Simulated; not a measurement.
(Me2Al-mu-Cl)2 (C4H12Al2Cl2). Charge 0, multiplicity 1. Geometry r2SCAN-D4/def2-SVP, basis def2-TZVP.

| run | HOMO (eV) | LUMO (eV) |
| --- | --- | --- |
| A | -6.56 | -0.84 |
| B | -6.72 | -0.12 |
| C | -6.43 | -0.54 |
| D | -7.71 | 0.27 |

**Question.** The runs used LDA (SPW92), PBE, PBE0, r2SCAN. Estimate which is which.

**Answer.** A LDA (SPW92) (0 % exact exchange); B r2SCAN (0 % exact exchange); C PBE (0 % exact exchange); D PBE0 (25 % exact exchange). Exact exchange lowers occupied and raises empty levels; among semilocal functionals meta-GGAs tend to open the gap a little, and such runs are hard to tell apart. The gap grows from 5.72 eV (LDA (SPW92)) to 7.98 eV (PBE0).

Run times: 4 timed runs behind this took 1.6 to 2.2 s of wall time each, on one NVIDIA H100 GPU, with 2 threads of AMD EPYC 7R13. Shared hosts and GPUs; development build.
